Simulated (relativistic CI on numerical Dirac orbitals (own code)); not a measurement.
# What each ingredient does to the levels of Cf LXXIX

Base calculation: Dirac-Coulomb-Breit CI, orbitals from a KLI potential per configuration, model QED (radiative potential, 1s self-energy scaled to tabulated hydrogen-like ionisation energies), unscaled Slater integrals.

CI space (outside the closed core [Ne]): 3s²3p⁶3d², 3s²3p⁵3d³, 3s3p⁶3d³, 3s²3p⁶3d4s, 3s²3p⁶3d4p, 3s²3p⁶3d4d, 3s²3p⁵3d²4s, 3s²3p⁶3d4f, 3s²3p⁵3d²4p, 3s²3p⁶4s², 3s²3p⁵3d²4d, 3p⁶3d⁴, 3p⁵3d⁵, 3p⁵3d⁴4s. Double excitations out of closed p, d and f shells are left out; levels of such configurations are missing from the list, as are those of other unlisted configurations, and high levels can miss mixing partners. These lack a partner that the ground configuration has and come out too high: 3s²3p⁵3d²4p, 3s²3p⁵3d²4d.

The lowest level and the first level of each name with at least 55 % of one term (blank where a level has no safe partner in the second run):

```csv
Level,Base (eV),Shift (eV)
3s²3p⁶3d² ³F2,0.000,0.000
3s²3p⁶3d² ³P0,36.691,-16.844
3s²3p⁶3d² ³F3,275.016,-275.016
3s²3p⁶3d² ¹G4,294.664,
3s²3p⁶3d² ³P1,298.747,-278.899
3s²3p⁶3d² ³F4,561.289,
3s²3p⁶3d² ¹S0,610.562,-542.179
3s²3p⁵3d³ ³I°7,955.953,-583.784
```

At this charge energies of transitions that change n are usually good to better than 1 %, and those within a shell (Δn = 0) to a few per cent.

One thing was changed in a second run, which moved the levels as shown. Which?
A. only the first 3 configurations
B. Breit term removed
C. QED terms removed
D. configuration mixing switched off
E. non-relativistic limit

E. Non-relativistic limit. Without relativity the fine structure collapses and s electrons lose their extra binding.

LS names give the leading component of a level, which can be under half, so a name can repeat, a term be missing and a line seem to break the LS rules.

Of two timed runs behind this, the shorter took 0.86 s of wall time and the longer 1.7 s, on one thread of Arm Neoverse N1. The hosts were shared with other jobs, which can slow a run.
